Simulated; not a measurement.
Reactions of CH3Cl2ISi, SMILES `C[Si](Cl)(Cl)I`.

Program: an electronic-structure code. Geometries: PBE0-D4/def2-TZVP. ΔE: electronic, gas phase. CCSD(T)/CBS adds triple-zeta CCSD(T) − MP2 to the extrapolated MP2 energy (def2 sets, frozen cores). This one scheme is used for every species. DFT in def2-TZVPP. def2 core potentials past Kr. For I outer-core shells are correlated without core-valence functions, which leaves a few kJ/mol of doubt a bond. One conformer a species, not always the lowest.

```csv
reaction,CCSD(T)/def2-SVP (kcal/mol),CCSD/CBS(def2) (kcal/mol),PBE0-D4 (kcal/mol),MP2/CBS(def2) (kcal/mol),CCSD(T)/CBS(def2) (kcal/mol)
`C[Si](Cl)(Cl)I` + HCl → `Cl[Si](Cl)(Cl)I` + CH₄,-17.9,-18.3,-18.6,-19.9,-18.5
`C[Si](Cl)(Cl)I` + H₂ → `C[SiH](Cl)I` + HCl,14.9,17.6,18.7,21.9,18.9
`C[Si](Cl)(Cl)I` + CH₄ → `C[Si](C)(Cl)Cl` + HI,16.1,18.7,18.9,22.1,19.2
`C[Si](Cl)(Cl)I` + `O=COCS` → `C[Si](S)(Cl)Cl` + `O=COCI`,5.8,5.4,5.4,5.6,4.9
`C[Si](Cl)(Cl)I` + NH₃ → `C[Si](N)(Cl)Cl` + HI,1.4,4.2,5.2,7.6,5.0
`C[Si](Cl)(Cl)I` + HI → `Cl[Si](Cl)(I)I` + CH₄,-12.7,-15.6,-16.0,-19.3,-16.2
`C[Si](Cl)(Cl)I` + H₂S → `C[Si](S)(Cl)Cl` + HI,4.2,6.2,5.2,7.7,6.2
`C[Si](Cl)(Cl)I` + `OC1=NC1` → `COC1=NC1` + `Cl[SiH](Cl)I`,20.4,23.4,24.1,25.5,23.6
`C[Si](Cl)(Cl)I` + HCl → `C[Si](Cl)(Cl)Cl` + HI,-5.8,-3.4,-3.4,-1.4,-3.0
`C[Si](Cl)(Cl)I` → `ClI` + `C[Si]Cl`,105.5,107.5,110.2,117.7,108.2
```

Largest T1 diagnostic: 0.015, for `O=COCS`.

Wall times of runs on species here (2 to 11 atoms): CCSD(T)/def2-SVP single point (21 runs), 0.1 to 8 s each; PBE0-D4/def2-TZVP vibrational analysis (21 runs), 0.15 s to 3.4 min each. They ran on 2 to 4 threads of various AMD EPYC, Arm Neoverse and Intel Xeon processors (where recorded). Some hosts were shared, so the times are rough. The program was a development build.
